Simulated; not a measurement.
Consider the redistribution: `F[SiH2][CH2][GeH3]` + `N[SiH](O)O` → `[NH2][GeH3]` + `O[SiH](O)C[SiH2]F`.

Program: an electronic-structure code. Geometries: PBE0-D4/def2-TZVP. ΔE: electronic, gas phase. CCSD(T)/CBS adds triple-zeta CCSD(T) − MP2 to the extrapolated MP2 energy (def2 sets, frozen cores). This one scheme is used for every species. DFT in def2-TZVPP. For Ge outer-core shells are correlated without core-valence functions, which leaves a few kJ/mol of doubt a bond. Scalar relativity is left out up to krypton. One conformer a species, not always the lowest.

```
             species  ωB97X-V energy (Eh)
`F[SiH2][CH2][GeH3]`          -2508.51090
        `N[SiH](O)O`           -497.83172
       `[NH2][GeH3]`          -2134.57716
 `O[SiH](O)C[SiH2]F`           -871.75040
```

Question: Work out ΔE.

Answer: ΔE = (-2134.57716) + (-871.75040) − (-2508.51090) − (-497.83172) = 0.01506 Eh = +39.5 kJ/mol. CCSD(T)/CBS gives +47.1 kJ/mol.

Largest T1 diagnostic among the species: 0.011.

The D4 term adds −4.1 kJ/mol with B3LYP and −2.4 kJ/mol with PBE0; it sums over pairs of atoms, weighted by their polarisabilities, and B3LYP, whose exchange is more repulsive, gets the larger term.

B3LYP here is the variant with VWN-RPA as its local correlation; programs differ in this.

Wall times of runs on species here (7 to 13 atoms): PBE0-D4/def2-TZVPP single point (4 runs), 1.4 to 16 s each on 2 to 4 threads, plus one NVIDIA H100 GPU for one of the runs; PBE0-D4/def2-TZVP vibrational analysis (3 runs), 38 s to 2.2 min each on 2 to 4 threads. The processor was AMD EPYC 7R13 (where recorded). Some hosts and some GPUs were shared, so the times are rough. The program was a development build.
